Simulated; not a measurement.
Po4+, 80 electrons, occupied as [Xe] 4f14 5d10 6s1 6p1 (not the ground configuration).

Method: scalar-relativistic Kohn-Sham, BLYP, spin-polarised, spherical densities, finite nucleus; open shells are filled with parallel spins first (spin-orbit coupling, left out, can overturn this in heavy ions); Fermi nuclear charge, rms radius 5.5628 fm; computed with a radial shooting solver on a logarithmic mesh with Libxc functionals.

Energy parts (eV):
| part | energy |
|---|---|
| total | -603626.67 |
| kinetic | 686612.08 |
| electron-nucleus | -1506776.49 |
| Hartree | 227490.95 |
| exchange-correlation | -10953.21 |

Orbitals (lengths in bohr, moments of r in powers of bohr):
1s up: occ. 1; eigenvalue (eV) -93262.07; <r^4> 3.136e-07
1s down: occ. 1; eigenvalue (eV) -93262.00; <r^4> 3.136e-07
2s up: occ. 1; eigenvalue (eV) -16868.96; <r^4> 0.00004478
2s down: occ. 1; eigenvalue (eV) -16868.92; <r^4> 0.00004478
2p up: occ. 3; eigenvalue (eV) -14402.39; <r^4> 0.00003775
2p down: occ. 3; eigenvalue (eV) -14402.35; <r^4> 0.00003775
3s up: occ. 1; eigenvalue (eV) -4126.294; <r^4> 0.001599
3s down: occ. 1; eigenvalue (eV) -4126.253; <r^4> 0.001599
3p up: occ. 3; eigenvalue (eV) -3423.717; <r^4> 0.001804
3p down: occ. 3; eigenvalue (eV) -3423.674; <r^4> 0.001804
3d up: occ. 5; eigenvalue (eV) -2727.184; <r^4> 0.001385
3d down: occ. 5; eigenvalue (eV) -2727.145; <r^4> 0.001385
4s up: occ. 1; eigenvalue (eV) -991.9615; <r^4> 0.03434
4s down: occ. 1; eigenvalue (eV) -991.8944; <r^4> 0.03433
4p up: occ. 3; eigenvalue (eV) -761.6957; <r^4> 0.04634
4p down: occ. 3; eigenvalue (eV) -761.6225; <r^4> 0.04633
4d up: occ. 5; eigenvalue (eV) -501.3913; <r^4> 0.06128
4d down: occ. 5; eigenvalue (eV) -501.3083; <r^4> 0.06126
4f up: occ. 7; eigenvalue (eV) -215.6248; <r^4> 0.09130
4f down: occ. 7; eigenvalue (eV) -215.5334; <r^4> 0.09120
5s up: occ. 1; eigenvalue (eV) -214.0634; <r^4> 0.7645
5s down: occ. 1; eigenvalue (eV) -213.8859; <r^4> 0.7622
5p up: occ. 3; eigenvalue (eV) -148.3492; <r^4> 1.325
5p down: occ. 3; eigenvalue (eV) -148.1271; <r^4> 1.313
5d up: occ. 5; eigenvalue (eV) -74.9927; <r^4> 3.746
5d down: occ. 5; eigenvalue (eV) -74.4684; <r^4> 3.627
6s up: occ. 1; eigenvalue (eV) -55.6302; <r^4> 21.75
6s down: occ. 0; eigenvalue (eV) -54.0873; <r^4> 22.05
6p up: occ. 1; eigenvalue (eV) -40.9924; <r^4> 44.38
6p down: occ. 0; eigenvalue (eV) -39.5183; <r^4> 46.78

The highest occupied level is 6p up at -40.992 eV. The configuration is held as typed, so some empty levels lie below it. The electron density at the nucleus is 3.489e+06 e/bohr^3 (large components only). Spin moment in Bohr magnetons: 2. The spin density at the nucleus is 487.9 e/bohr^3 (1s 0.8, 2s 0.7, 3s 0.4, 4s 0.0, 5s -0.1, 6s 486.1).

The run behind this took 0.4 s (wall time) on one thread (processor not recorded).
